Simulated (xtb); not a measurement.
CH5GaN (SMILES [CH3][Ga+][NH2]), charge +1, singlet, at a GFN2-xTB geometry (such geometries of metal compounds can be far from the true shape), atoms displaced at random by about 0.06 Å a coordinate; GFN2-xTB (xtb).

This input is right and runs as meant.

The xtb input:
```
$ xtb mol.xyz --gfn 2 --chrg 1 --uhf 0 --opt --json

# file mol.xyz
8

Ga     0.08528807    -0.05242231    -0.03910541
C     -0.36904776     1.52395398    -1.27175755
H     -1.27280396     2.01956895    -0.64747379
H     -0.41591688     1.14937662    -2.08123986
H      0.45841697     2.10707780    -1.10739264
N      0.40631889    -1.50278594     1.14979506
H      0.67911455    -2.36708033     0.66357226
H     -0.02439889    -1.44964727     1.96518672
```

It converges to -8.35135 Eh.

Edit:
```diff
-$ xtb mol.xyz --gfn 2 --chrg 1 --uhf 0 --opt --json
+$ xtb mol.xyz --gfn 2 --chrg 1 --uhf 0 --opt --solvent --json
```

Problem. Predict the outcome of the edited job.

Solution. An option is misspelt. The program ignores the option; the run is otherwise unchanged.

Edit:
```diff
-$ xtb mol.xyz --gfn 2 --chrg 1 --uhf 0 --opt --json
+$ xtb mol.xyz --gfn 3 --chrg 1 --uhf 0 --opt --json
```

Problem. What happens when this is run?

Solution. --gfn 3 names no method. The program accepts it and gives the same energy as the correct input, -8.35135 Eh, so here the slip does no harm.

Edit:
```diff
-$ xtb mol.xyz --gfn 2 --chrg 1 --uhf 0 --opt --json
+$ xtb mol.xyz --gfn 2 --chrg 1 --uhf 0 --opt --alpb hxane --json
```

Problem. What does the program do after this edit?

Solution. The solvent name is misspelt. The program stops before any SCF cycle: `-1- solv_model_loadInternalParam: solvent: 'hxane' is not parametrized`.
